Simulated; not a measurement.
A set of 12 reactions (hydrogenolysis), with CCSD(T)/CBS values in kJ/mol:

| reaction | ΔE |
| --- | --- |
| `CBCO` + H₂ → `BC` + CH₃OH | -13.2 |
| `C[CH2][Ga]([CH3])[Cl]` + H₂ → `[CH3][GaH][Cl]` + `CC` | -27.4 |
| `[SiH3]/C=C\S` + H₂ → `C=C[SiH3]` + H₂S | -57.9 |
| `BC(C)Br` + H₂ → `CCBr` + BH₃ | 12.0 |
| `C[CH2][Ga]([CH3])[Cl]` + H₂ → `C[CH2][GaH][Cl]` + CH₄ | -23.6 |
| `CCB(O)CC` + H₂ → `CCBO` + `CC` | -21.9 |
| `CC(C)COC(C)(C)C` + H₂ → `COC(C)(C)C` + `CCC` | -38.3 |
| `C=C(C)C(=O)OC` + H₂ → `C=C(C)C=O` + CH₃OH | 11.8 |
| `CBN` + H₂ → `BN` + CH₄ | -23.5 |
| `OC(F)(F)F` + H₂ → `OC(F)F` + H–F | -58.5 |
| `C=C[SiH2]N[SiH](Cl)Cl` + H₂ → `C=C[SiH3]` + `N[SiH](Cl)Cl` | 44.7 |
| `BC(F)F` + H₂ → `FCF` + BH₃ | -36.7 |

Program: an electronic-structure code. Geometries: PBE0-D4/def2-TZVP. ΔE: electronic, gas phase. CCSD(T)/CBS adds triple-zeta CCSD(T) − MP2 to the extrapolated MP2 energy (def2 sets, frozen cores). This one scheme is used for every species. DFT in def2-TZVPP. B3LYP here is the variant with VWN-RPA as its local correlation; programs differ in this. For Br, Ga outer-core shells are correlated without core-valence functions, which leaves a few kJ/mol of doubt a bond. Scalar relativity is left out up to krypton. Each species was taken in one conformer, which may not be the lowest. Close contacts that the SMILES don't draw, and that count in the energies: Br···B 2.28 Å in `BC(C)Br`.

Task: Give the mean, mean absolute and largest difference (level minus CCSD(T)/CBS, kJ/mol) for: PBE-D4, PBE0-D4, B3LYP-D4, ωB97X-V, ωB97M-V, B2PLYP, PBE, r2SCAN, B3LYP, HF/def2-TZVPP, MP2/def2-TZVPP, SCS-MP2/def2-TZVPP, HF/def2-QZVPP, HF/CBS(def2). (Estimate.)

Result: The calculation gave: 
| level | mean | mean absolute | largest |
| --- | --- | --- | --- |
| PBE-D4 | 5.5 | 7.9 | 17.4 |
| PBE0-D4 | 0.9 | 5.2 | 10.0 |
| B3LYP-D4 | -1.2 | 4.3 | -7.9 |
| ωB97X-V | -1.3 | 5.5 | 15.2 |
| ωB97M-V | 0.6 | 4.0 | 14.5 |
| B2PLYP | -6.6 | 7.4 | -13.3 |
| PBE | -1.4 | 9.0 | -20.6 |
| r2SCAN | 3.0 | 8.0 | 21.2 |
| B3LYP | -11.9 | 12.8 | -24.2 |
| HF/def2-TZVPP | -27.0 | 28.8 | -52.2 |
| MP2/def2-TZVPP | 3.3 | 3.8 | 7.0 |
| SCS-MP2/def2-TZVPP | -3.5 | 3.9 | -8.6 |
| HF/def2-QZVPP | -27.3 | 29.0 | -52.4 |
| HF/CBS(def2) | -27.3 | 29.0 | -52.4 |

The largest T1 diagnostic in the set is 0.014, for `C=C(C)C(=O)OC` (customary mark 0.02).

CCSD(T)/CBS is a level of theory with its own doubt, and the functionals carry their triple-zeta basis error, so these figures describe this set and don't rank the functionals.

Wall times of runs on species here (2 to 27 atoms): PBE-D4/def2-TZVPP single point (31 runs), 0.1 to 8 s each on 2 to 8 threads, plus one NVIDIA H100 GPU for 5 of the runs; B97M-V/def2-TZVPP single point (28 runs), 0.15 to 15 s each on 2 to 8 threads, plus one NVIDIA H100 GPU for 3 of the runs; MP2/def2-QZVPP single point (21 runs), 6 to 40 s each on 2 to 8 threads, plus one NVIDIA H100 GPU for 5 of the runs; PBE0-D4/def2-TZVP vibrational analysis (25 runs), 0.15 s to 4 min each on 2 to 4 threads, plus one NVIDIA H100 GPU for one of the runs. They ran on various AMD EPYC, Arm Neoverse and Intel Xeon processors (where recorded). Some hosts and some GPUs were shared with other jobs. The program was a development build.
